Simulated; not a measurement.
`C[S][Mg][Cl]` + CH₃SH → `C[S][Mg][S]C` + HCl at 298.15 K and 1 bar (ligand exchange at a Mg–Cl bond).

Program: an electronic-structure code. Geometries: PBE0-D4/def2-TZVP. ΔE: electronic, gas phase. CCSD(T)/CBS adds triple-zeta CCSD(T) − MP2 to the extrapolated MP2 energy (def2 sets, frozen cores). This one scheme is used for every species. For Mg outer-core shells are correlated without core-valence functions, which leaves a few kJ/mol of doubt a bond. Each species was taken in one conformer, which may not be the lowest.

```csv
species,CCSD(T)/CBS energy (Eh),H − E (kJ/mol),S (J/(mol·K))
`C[S][Mg][Cl]`,-1097.42002,125.1,350.2
CH₃SH,-438.22835,133.0,253.2
`C[S][Mg][S]C`,-1075.23486,230.5,414.2
HCl,-460.38127,26.6,186.8
```

H − E and S are ideal-gas, rigid-rotor, harmonic terms from PBE0-D4/def2-TZVP, for one conformer and one mirror image of each species. 1 Eh = 2625.50 kJ/mol, R = 8.31446 J/(mol·K).

Question: By hand: ΔE, ΔH, ΔS and ΔG.

Answer: ΔE = (-1075.23486) + (-460.38127) − (-1097.42002) − (-438.22835) = 0.03224 Eh = 84.6 kJ/mol. Δ(H − E) = 230.5 + 26.6 − 125.1 − 133.0 = -1.0, so ΔH = 83.6 kJ/mol. ΔS = 414.2 + 186.8 − 350.2 − 253.2 = -2.4 J/(mol·K). ΔG = 83.6 − 298.15 × (-2.4)/1000 = 84.3 kJ/mol.

Question: By hand: the equilibrium constant, and the temperature at which ΔG would vanish if ΔH and ΔS stayed fixed.

Answer: log₁₀ K = −ΔG/(RT ln 10) = -14.8. ΔH and −TΔS have one sign here, so there is no such temperature.

The number of gas molecules stays the same, so ΔS is small and ΔH decides. A doubt of 5 kJ/mol in ΔE shifts log₁₀ K by 0.9 here. Other conformers and mirror images would add mixing entropy, several J/(mol·K) or more a flexible species. Modes under 60 cm⁻¹, often nearly free rotors, make the harmonic entropy too high. These are equilibria of isolated gas molecules and say nothing of rates. Largest T1 diagnostic: 0.009 (customary marks: 0.02 for closed shells, 0.045 for open ones).

ΔS is within the doubt of such terms, so its sign, and with it that verdict, could turn.

Wall-clock times of runs on species here (2 to 11 atoms): PBE0-D4/def2-TZVP relaxation (4 runs), 0.65 to 74 s each; PBE0-D4/def2-TZVP vibrational analysis (4 runs), 1.5 s to 2.8 min each. They ran on 2 to 4 threads of Intel Xeon 6975P-C (where recorded). Some hosts were shared, and the program was a development build.
